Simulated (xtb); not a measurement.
C3H7O, charge -1, singlet, at a GFN2-xTB geometry (a state made from the parent by changing its charge), atoms displaced at random by about 0.02 Å a coordinate. Base run: GFN1-xTB (xtb).

The xtb input:
```
$ xtb mol.xyz --gfn 1 --chrg -1 --opt --json

# file mol.xyz
11

C     -1.14141105    -0.86818071    -0.03414439
C     -0.06092921     0.28058541    -0.21751160
C      1.29017796    -0.41782182    -0.19527877
O     -0.17571555     1.31716407     0.59302282
H     -0.97449099    -1.32770730     0.96579567
H     -1.03744796    -1.65239847    -0.77694541
H     -2.15553440    -0.48710635    -0.07024737
H     -0.23416639     0.59034934    -1.35682692
H      1.52939985    -0.78672331     0.75070284
H      1.38420704    -1.19605699    -0.95783839
H      2.09649398     0.34317671    -0.46864778
```

The base run was repeated with changes; each row names its change, and settings that it needs were set with it.

| change | ΔE vs base (mEh) | optimiser steps |
|---|---|---|
| base | 0.000 | 7 |
| opt level = lax | 0.002 | 6 |
| opt level = crude | 0.045 | 4 |
| engine = inertial | 0.020 | - |
| opt level = extreme | -0.002 | 15 |
| engine = lbfgs | 0.001 | - |
| opt level = vtight | -0.002 | 13 |
| alpb = acetonitrile | ___ | 7 |
| alpb = hexane | ___ | 7 |
| opt level = sloppy | 0.011 | 5 |

Task: Some entries are withheld; supply them.

Result: 
- alpb = acetonitrile, ΔE vs base (mEh): -96.356
- alpb = hexane, ΔE vs base (mEh): -55.210
